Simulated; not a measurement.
Calculated with an electronic-structure code (gas phase, PBE0-D4/def2-TZVP geometries, no zero-point term in ΔE). CCSD(T)/CBS is the MP2 limit (def2-TZVPP, def2-QZVPP) plus CCSD(T) − MP2 in def2-TZVPP, frozen cores. This one scheme is used for every species. DFT in def2-TZVPP. HSE06 is defined as in plane-wave codes. Each species was taken in one conformer, which may not be the lowest.

Consider the ligand exchange at the Al–C bond: `[OH][Al]([F])[CH2]CF` + HCl → `[OH][Al]([F])[Cl]` + `CCF`.

```csv
level,ΔE (kJ/mol),difference from CCSD(T)/CBS
BLYP-D4,-148.6,7.4
HSE06-D4,-152.4,3.6
revPBE,-150.3,5.7
BLYP,-152.5,3.5
r2SCANh,-160.1,-4.1
r2SCAN0,-161.7,-5.7
BHLYP,-165.0,-9.0
LC-ωPBE,-154.4,1.6
HF/def2-TZVPP,-178.4,-22.4
MP2/CBS(def2),-159.6,-3.6
CCSD(T)/CBS,-156.0,0
```

Largest T1 diagnostic among the species: 0.012.

In def2-TZVPP, CCSD(T) changes the Hartree–Fock value by +24.6 kJ/mol (the triples alone add +2.7 kJ/mol) and MP2 changes it by +21.0 kJ/mol. The D4 term adds +3.2 kJ/mol with B3LYP and +2.0 kJ/mol with PBE0; it sums over pairs of atoms, weighted by their polarisabilities, and B3LYP, whose exchange is more repulsive, gets the larger term. Leaving LDA and LC-ωPBE aside and taking each functional with its dispersion term where it has one, the values, not all of them listed here, spread over 17.2 kJ/mol, from BHLYP-D4 to PBE-D4. LDA lies +7.7 kJ/mol from PBE without D4.

B3LYP here is the variant with VWN-RPA as its local correlation; programs differ in this.

CCSD(T)/CBS has its own doubt, a few kJ/mol and more with outer-core shells, so smaller differences from it don't rank the levels.

Wall times of runs on species here (2 to 11 atoms): BLYP-D4/def2-TZVPP single point (4 runs), 0.2 to 10 s each; BHLYP-D4/def2-TZVPP single point (4 runs), 0.25 to 12 s each; LC-wPBE/def2-TZVPP single point (2 runs), 1.5 to 11 s each; PBE0-D4/def2-TZVP vibrational analysis (4 runs), 1.5 s to 6.2 min each. They ran on 2 to 4 threads of AMD EPYC 7R13 (where recorded). Some hosts were shared, so the times are rough. The program was a development build.
